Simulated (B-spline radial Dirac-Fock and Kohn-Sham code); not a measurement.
Magnetic form factor of the 6d shell of Sg

System: the free seaborgium atom, configuration 1s2 2s2 2p6 3s2 3p6 3d10 4s2 4p6 4d10 4f14 5s2 5p6 5d10 5f14 6s2 6p6 6d3 7s2 7p1 (an excited configuration).

Model: Dirac-Fock densities. Program: a radial atomic solver. ⟨j_K⟩ is the integral of the 6d radial density with the spherical Bessel function j_K(4πsr), s = sin θ/λ.

| s (Å⁻¹) | ⟨j0⟩ | ⟨j2⟩ | ⟨j4⟩ |
| --- | --- | --- | --- |
| 0 | 1.0000 | 0.0000 | 0.0000 |
| 0.05 | 0.9030 | 0.0379 | 0.0007 |
| 0.1 | 0.6679 | 0.1208 | 0.0084 |
| 0.15 | 0.4050 | 0.1926 | 0.0293 |
| 0.2 | 0.1938 | 0.2221 | 0.0589 |
| 0.25 | 0.0585 | 0.2106 | 0.0870 |
| 0.3 | -0.0111 | 0.1739 | 0.1059 |
| 0.35 | -0.0359 | 0.1285 | 0.1132 |
| 0.4 | -0.0355 | 0.0852 | 0.1099 |
| 0.45 | -0.0238 | 0.0498 | 0.0992 |
| 0.5 | -0.0094 | 0.0240 | 0.0842 |
| 0.6 | 0.0123 | -0.0025 | 0.0516 |
| 0.7 | 0.0196 | -0.0070 | 0.0251 |
| 0.8 | 0.0170 | -0.0024 | 0.0083 |
| 0.9 | 0.0106 | 0.0037 | 0.0002 |
| 1 | 0.0045 | 0.0080 | -0.0021 |
| 1.1 | 0.0002 | 0.0097 | -0.0012 |
| 1.2 | -0.0019 | 0.0092 | 0.0010 |
| 1.4 | -0.0015 | 0.0054 | 0.0048 |
| 1.6 | 0.0011 | 0.0015 | 0.0059 |

Radial moments of the shell: ⟨r²⟩ = 5.563, ⟨r⁴⟩ = 56.85, ⟨r⁶⟩ = 1020 in powers of bohr.

Values without a named source are computed, but for edge energies of neutral atoms, which are taken from tables.
